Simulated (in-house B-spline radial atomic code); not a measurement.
Ra⁺. Computed with a B-spline radial atomic code. Model: non-relativistic spherical atom: semilocal Troullier-Martins pseudo-atom, one channel per l, against all electrons, high spin, G0W0 and RPA with empty states to l = 8, local potential for every l without a channel, a model core (radius 0 = none) keeps its share of the functional.

The core holds an angular momentum without a channel of its own, so the local potential lets valence electrons into it.

Without relativity these are model numbers for so heavy an element.

What the tables leave out is listed at the end.

The pseudopotential gives back the lowest level of each angular momentum of its own functional in the configuration it was made in; a second state of the same l is only approximately right. Exact exchange, RPA and GW see the smooth pseudo-orbitals and miss the exchange with the core, for which the functional's share stands in. The column with an uncorrelated core keeps all orbitals and exact exchange, and so separates missing core correlation from pseudisation. Only the three outermost levels and the lowest empty one were computed. RPA here is direct RPA, with no exchange kernel, and its energies carry an (l + 1/2)⁻⁴ tail. A hybrid on a potential with a model core restores only its own semilocal share of the core's exchange.

Command:
```bash
python run_psgw.py task.json out
```
Settings (lengths in bohr, energies in hartree):
```
Z                      88
electrons              87
configuration          [Rn] 7s1
generated_in           [Rn] 7s2
functional             pbe,pbe
core_shells            13
radius_factor          1.3
core_correction        True
ion_configuration      [Xe] 4f14 5d10 6s2 6p6
```

Time taken, with all properties: 55 s on 1 thread of AMD EPYC 7R43 64-Core Processor (Zen 3) (shared host).

Given: made with PBE; model core radius 1.413 bohr; local radius 2.411 bohr; mean-field start PBE0.

Valence shells of the generating configuration: 6s, 6p, 7s.

Channel: s 2.237, p 2.482, d 3.4 (radii in bohr).

Computed: largest level miss in the spin-unpolarised generating configuration 0.077 eV; valence RPA correlation energy all-electron orbitals -0.35327 hartree; valence RPA correlation energy pseudo -0.38416 hartree; all-electron RPA polarisability, core included 90.783 bohr³; pseudo-atom RPA polarisability 88.814 bohr³; ionisation by mean-field all-electron 9.1617 eV; ionisation by mean-field pseudo minus all 0.108 eV.

```csv
level,occupied,mean-field all-electron (eV),mean-field pseudo minus all (eV),G0W0 all-electron (eV),G0W0 uncorrelated core minus all (eV),G0W0 pseudo minus all (eV),exchange self-energy all-electron (eV),exchange self-energy pseudo (eV)
7s up,1,-7.6662,-0.087,-9.5838,0.095,-0.08,-6.6477,-5.9967
6p down,1,-23.751,0.006,-26.882,0.358,0.179,-21.466,-16.921
6p up,?,?,?,?,?,?,?,?
6d up (empty),0,-6.6156,-0.191,-4.7305,0.073,-0.22,-4.9226,-3.6688
```

**Question.** What belongs in the row 6p up?

**Answer.** occupied: 1; mean-field all-electron (eV): -23.863; mean-field pseudo minus all (eV): 0.001; G0W0 all-electron (eV): -26.947; G0W0 uncorrelated core minus all (eV): 0.321; G0W0 pseudo minus all (eV): 0.145; exchange self-energy all-electron (eV): -21.507; exchange self-energy pseudo (eV): -17.011.

**Question.** What is the ionisation by RPA pseudo minus all?

**Answer.** 0.105 eV.

**Question.** What is the ionisation by RPA all-electron?

**Answer.** 9.5626 eV.

Among the listed levels the largest G0W0 shift of the pseudo-atom is -0.22 eV, for 6d up (empty) on the PBE0 start, while leaving the core uncorrelated moves that level by +0.07 eV. So pseudisation and the lost core exchange, not the missing core correlation, make the error. Not in the tables (levels of low weight, unsolved or above zero; the highest and the empty levels are kept at any weight): the PBE start was refused, since an empty level lay at or below an occupied one; no Hartree-Fock pseudo-atom is run with a model core.
